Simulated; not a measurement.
## Cost against result

Saddle point of CH6ClNSi, closed shell (CH₆ClNSi ([CH3][SiH]([NH2])[Cl]) → CH₃ClSi ([CH2][SiH][Cl]) + NH₃ (still joined by a long Si–N bond); bonds formed: N2–H4; bonds broken: C3–H4; bonds weakened to dative contacts: Si1–N2), PBE0-D4/def2-TZVP structure:

Si1  (-0.548, 0.094, 0.609)
N2  (1.224, 0.443, 0.104)
C3  (-0.787, -0.862, -0.859)
H4  (0.805, -0.361, -0.685)
H5  (-0.442, -0.605, 1.910)
Cl6  (-1.298, 1.991, 0.989)
H7  (1.964, 0.084, 0.696)
H8  (1.464, 1.371, -0.230)
H9  (-1.102, -0.327, -1.757)
H10  (-1.279, -1.828, -0.777)
(Å)

Barriers are electronic and count from the start structure reached by relaxing down the imaginary mode.

Computed with an electronic-structure code (basis: as named in each row); correlated methods freeze the cores. B3LYP uses VWN-RPA correlation. Extrapolation: Hartree–Fock as exp(−7.88 √X), correlation as X^−2.97.

Times are rough, for one single point on 4 threads of a shared host (Arm Neoverse V2).

The estimate by CCSD(T) at an estimated basis limit (MP2 extrapolated from triple and quadruple zeta, plus CCSD(T) − MP2 in triple zeta) is 3.014 eV.

```csv
method,basis,time (s),barrier (eV),method less estimate
HF,STO-3G,under 1,4.881,1.868
PBE-D4,STO-3G,under 1,3.253,0.239
SPW92,def2-SVP,under 1,2.398,-0.615
B3LYP-D4,6-31G,under 1,2.860,-0.153
PBE-D4,def2-SVP,under 1,2.579,-0.434
PBE0-D4,def2-SVP,under 1,2.812,-0.201
SPW92,def2-TZVPP,under 1,2.474,-0.539
BLYP-D4,def2-TZVPP,1,2.772,-0.241
PBE-D4,def2-TZVPP,2,2.641,-0.373
BHLYP-D4,def2-TZVPP,2,3.191,0.178
CCSD(T),def2-SVP,2,3.053,0.040
B3LYP-D4,def2-TZVPP,2,2.941,-0.073
PBE0-D4,def2-TZVPP,2,2.857,-0.156
CAM-B3LYP-D4,def2-TZVPP,2,3.036,0.023
r2SCAN-D4,def2-TZVPP,3,2.844,-0.170
r2SCAN0-D4,def2-TZVPP,3,2.977,-0.036
RPA on PBE,def2-TZVPP,3,2.978,-0.035
wB97M-V,def2-SVP,3,2.902,-0.112
B2PLYP,def2-TZVPP,4,2.989,-0.025
PBE-QIDH,def2-TZVPP,4,3.006,-0.008
wB97X-V,def2-TZVPP,5,3.056,0.043
wB97M-V,def2-TZVPP,6,2.973,-0.041
B97M-V,def2-TZVPP,7,2.946,-0.067
MP2,def2-QZVPP,12,2.977,-0.037
CCSD(T),def2-TZVPP,53,3.012,-0.002
```

All methods are single points on the PBE0-D4 structures.

The T1 diagnostic stays at or below 0.012.

Labels in which every atom is bracketed show which atoms are joined, not bond orders.
